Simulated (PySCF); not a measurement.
Two-component Hartree-Fock for Np⁷³⁺ (neptunium, charge +73)

Start: [Ar] 3d2; 3d3/2 filled at m_j = +1/2, +3/2. Calculated with PySCF 2.14 in an uncontracted even-tempered set (15 s from 28 bohr⁻², ratio 2.8; 13 p from 36 bohr⁻², ratio 2.8; 8 d from 36 bohr⁻², ratio 2.8; 3 f from 110 bohr⁻², ratio 3): generalised Hartree-Fock with the X2C-1e Hamiltonian and a Gaussian nucleus; one run each with spin-orbit coupling (SO) switched off, then screened by Boettger's factors.

```json
{"spinor shell": "1s1/2", "electrons": "2", "ε, spin-free (eV)": "-125516.2", "ε, screened SO (eV)": "-125427.8", "weight of nominal j (screened SO)": "1.000", "rms radius, screened SO (bohr)": "0.0150"}
{"spinor shell": "2s1/2", "electrons": "2", "ε, spin-free (eV)": "-28511.1", "ε, screened SO (eV)": "-28480.2", "weight of nominal j (screened SO)": "1.000", "rms radius, screened SO (bohr)": "0.0604"}
{"spinor shell": "2p1/2", "electrons": "2", "ε, spin-free (eV)": "-24687.5", "ε, screened SO (eV)": "-27715.9", "weight of nominal j (screened SO)": "1.000", "rms radius, screened SO (bohr)": "0.0505"}
{"spinor shell": "2p3/2", "electrons": "4", "ε, spin-free (eV)": "-24687.5", "ε, screened SO (eV)": "-23607.7", "weight of nominal j (screened SO)": "1.000", "rms radius, screened SO (bohr)": "0.0599"}
{"spinor shell": "3s1/2", "electrons": "2", "ε, spin-free (eV)": "-11024.3", "ε, screened SO (eV)": "-11014.6", "weight of nominal j (screened SO)": "1.000", "rms radius, screened SO (bohr)": "0.150"}
{"spinor shell": "3p1/2", "electrons": "2", "ε, spin-free (eV)": "-9915.8", "ε, screened SO (eV)": "-10715.8", "weight of nominal j (screened SO)": "1.000", "rms radius, screened SO (bohr)": "0.141"}
{"spinor shell": "3p3/2", "electrons": "4", "ε, spin-free (eV)": "-9915.8", "ε, screened SO (eV)": "-9621.1", "weight of nominal j (screened SO)": "1.000", "rms radius, screened SO (bohr)": "0.158"}
{"spinor shell": "3d3/2", "electrons": "2", "ε, spin-free (eV)": "-9152.3", "ε, screened SO (eV)": "-9277.9", "weight of nominal j (screened SO)": "1.000", "rms radius, screened SO (bohr)": "0.133"}
```

```json
{"quantity": "E (hartree)", "spin-free": "-22495.15293", "screened SO": "-22591.92813"}
{"quantity": "M_J", "spin-free": "2", "screened SO": "2"}
{"quantity": "⟨J²⟩", "spin-free": "8.000", "screened SO": "6.002"}
{"quantity": "⟨L²⟩", "spin-free": "12.000", "screened SO": "10.116"}
{"quantity": "⟨S²⟩", "spin-free": "2.000", "screened SO": "1.626"}
```

Each row is a mean over spinors that exchange with the open shell spreads.

Breit and QED terms are absent; they matter most for the inner s and p1/2 levels.

Densities and radii are taken from the X2C orbitals without a picture-change correction, which distorts them close to the nucleus.

Without spin-orbit coupling the j labels of p, d and f shells carry no meaning; the spin-free column gives the mean over the occupied spinors of each nl shell, and its ⟨J²⟩ belongs to a mixture of degenerate components.

Of two timed runs behind this, the shorter took 5.2 s of wall time and the longer 13 s, on one thread of Arm Neoverse V1. The hosts were shared, so the times are rough. Work shared with other runs, such as the integrals, isn't counted.
